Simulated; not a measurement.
C11H10ClFeOP⁺, that is FeCpCl(CO)(phosphinine) with one electron fewer. Total charge 1; doublet. Geometry PBE-D4/def2-SVP, that of the neutral singlet; atoms count from 1.

```xyz
25

Fe    1.408   -0.351   -0.059
C     0.914   -1.756    1.381
C     2.314   -1.448    1.423
C     2.896   -1.799    0.152
C     1.844   -2.332   -0.664
C     0.631   -2.323    0.081
H     0.203   -1.624    2.206
H     2.848   -1.014    2.278
H     3.942   -1.664   -0.149
H     1.940   -2.606   -1.721
H    -0.348   -2.658   -0.283
Cl    1.773    0.306   -2.231
C     2.171    1.121    0.477
O     2.703    2.088    0.849
P    -0.530    0.568   -0.207
C    -1.983    0.209    0.675
C    -3.179    0.913    0.479
C    -3.324    1.984   -0.419
C    -2.267    2.447   -1.224
C    -0.980    1.900   -1.224
H    -1.956   -0.613    1.408
H    -4.057    0.608    1.072
H    -4.303    2.479   -0.495
H    -2.464    3.292   -1.905
H    -0.197    2.275   -1.900
```

Problem. Estimate the Mulliken populations from the PBE0/def2-SVP orbitals of the program.

Solution. 
| atom | charge (e) | spin (α − β) | d electrons |
| --- | --- | --- | --- |
| Fe1 | -0.58 | 1.12 | 6.59 |
| C2 | 0.03 | -0.04 | – |
| C3 | 0.00 | -0.06 | – |
| C4 | 0.10 | 0.02 | – |
| C5 | 0.09 | -0.05 | – |
| C6 | 0.05 | 0.03 | – |
| H7 | 0.10 | 0.00 | – |
| H8 | 0.11 | 0.00 | – |
| H9 | 0.12 | 0.00 | – |
| H10 | 0.12 | 0.00 | – |
| H11 | 0.11 | 0.00 | – |
| Cl12 | -0.18 | 0.06 | – |
| C13 | 0.35 | -0.05 | – |
| O14 | 0.00 | -0.02 | – |
| P15 | 0.40 | -0.08 | – |
| C16 | -0.19 | 0.03 | – |
| C17 | 0.04 | -0.02 | – |
| C18 | -0.03 | 0.03 | – |
| C19 | 0.05 | -0.02 | – |
| C20 | -0.14 | 0.03 | – |
| H21 | 0.08 | 0.00 | – |
| H22 | 0.09 | 0.00 | – |
| H23 | 0.08 | 0.00 | – |
| H24 | 0.09 | 0.00 | – |
| H25 | 0.11 | 0.00 | – |
Mulliken values depend strongly on the basis.

Problem. Where does the spin sit?

Solution. Summed by element: Fe 1.12, C -0.09, H 0.00, Cl 0.06, O -0.02, P -0.08, of 1 unpaired in all. Largest on single atoms: Fe1 1.12, P15 -0.08, C3 -0.06.

Problem. And the Mayer bond orders between heavy atoms (over 0.3)?

Solution. Fe1–C2 0.56 (2.07 Å); Fe1–C3 0.55 (2.05 Å); Fe1–C4 0.54 (2.09 Å); Fe1–C5 0.48 (2.12 Å); Fe1–C6 0.52 (2.12 Å); Fe1–Cl12 0.98 (2.30 Å); Fe1–C13 1.21 (1.74 Å); Fe1–P15 0.98 (2.15 Å); C2–C3 1.06 (1.43 Å); C2–C6 1.06 (1.45 Å); C3–C4 1.06 (1.44 Å); C4–C5 1.10 (1.43 Å); C5–C6 1.11 (1.42 Å); C13–O14 2.43 (1.16 Å); P15–C16 1.32 (1.74 Å); P15–C20 1.32 (1.74 Å); C16–C17 1.44 (1.40 Å); C17–C18 1.41 (1.40 Å); C18–C19 1.39 (1.41 Å); C19–C20 1.45 (1.40 Å).
